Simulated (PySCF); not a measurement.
Start geometry of `C[C@H]([AsH2])CF` from GFN2-xTB (Å):
```
atom  x, y, z in Å
C1    -0.7772   -0.9411    0.4687
C2    -0.0611   -0.0271   -0.5154
As3    1.9373   -0.1533   -0.3881
C4    -0.4276    1.4290   -0.2846
F5     0.2645    1.8969    0.8174
H6    -0.4523   -1.9735    0.3370
H7    -0.5492   -0.6369    1.4899
H8    -1.8580   -0.8989    0.3277
H9    -0.3544   -0.2858   -1.5400
H10    1.9397   -1.6402   -0.6196
H11    1.9462   -0.4065    1.0876
H12   -1.4919    1.5771   -0.0725
H13   -0.1205    2.0607   -1.1257
```

Q: What comes out of this run: PySCF, PBE0-D3(BJ)/def2-SVP geometry optimisation, gas phase?

A: 
```
atom  x, y, z in Å
C1    -0.8346   -1.0583    0.3818
C2    -0.1487   -0.1287   -0.6062
As3    1.8385   -0.3244   -0.6697
C4    -0.4895    1.3247   -0.3567
F5     0.0077    1.7276    0.8621
H6    -0.5774   -2.1110    0.1975
H7    -0.5358   -0.8102    1.4112
H8    -1.9324   -0.9604    0.3181
H9    -0.4724   -0.3613   -1.6362
H10    1.7947   -1.8287   -0.9260
H11    2.0171   -0.5287    0.8299
H12   -1.5853    1.4694   -0.3418
H13   -0.0607    1.9766   -1.1373
```

The energy falls by 1.7 kcal/mol over 8 energy and gradient evaluations, the largest force component goes from 0.0129 to 1.2e-04 Eh/bohr, and the atoms move by 0.127 Å rms after alignment. The bond that changes most is As3–H11 (ends: arsenic bonded to C and 2 H; hydrogen on arsenic), which lengthens by 0.027 Å. Bonds longer at the end by more than 0.005 Å: 8 of 12; shorter: 3. Among the angles that change most is As3–C2–H9, from 108.1° to 104.0°. Among the dihedrals that turn most is As3–C2–C4–H12, from -165° to 179°. Rotational constants go from 4281, 2169, 1673 to 4489, 1978, 1598 MHz. The orientation of the end geometry is arbitrary; only internal coordinates are fixed.

The run used 128 basis functions and 46 SCF cycles in all. Cost: about 50 s of CPU time on one thread; the machine was shared, so the figure is rough.

Not checked by PBE0-D3(BJ)/def2-SVP frequencies. The numbers are those of one conformer.
